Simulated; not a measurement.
Effect of the nuclear size on the nobelium ion No+, [Rn] 5f14 7s1. Method: Dirac Kohn-Sham, LDA (Slater exchange, Perdew-Wang correlation), spin-unpolarised, spherical densities, finite nucleus; Fermi nuclear charge, rms radius 5.9 fm; computed with a radial shooting solver on a logarithmic mesh with Libxc functionals. The rms radius is varied about that value; shifts are against it.

rms radius (fm)  total energy shift (eV)  density at nucleus (e/bohr^3)  1s1/2 shift (meV)  2s1/2 shift (meV)  5p1/2 shift (meV)  6s1/2 shift (meV)  6p1/2 shift (meV)  7s1/2 shift (meV)  7p1/2 (empty) shift (meV)
5.2972                              -187                       1.56e+07             -69700             -13100              -26.5              -47.7              -2.81              -3.89                      0.571
5.5037                              -123                      1.517e+07             -46000              -8680              -17.5              -31.5              -1.86              -2.57                      0.376
5.8989                                 0                      1.443e+07              0.000              0.000              0.000              0.000              0.000              0.000                      0.000
6.1113                              67.2                      1.406e+07              25100               4730               9.57               17.2               1.02               1.40                     -0.205
6.7247                               265                      1.311e+07              98900              18600               37.8               67.5               4.03               5.51                     -0.805

Slopes of the eigenvalues against <r^2> in GHz/fm^2, as finite differences over the two radii next to the reference (eigenvalue slopes, not the field-shift constants of lines): 1s1/2 2440000, 2s1/2 459000, 5p1/2 928, 6s1/2 1670, 6p1/2 98.7, 7s1/2 136, 7p1/2 (empty) -19.9.

Run times: 5 timed runs behind this took 0.29 s of wall time each, on one thread (processor not recorded).
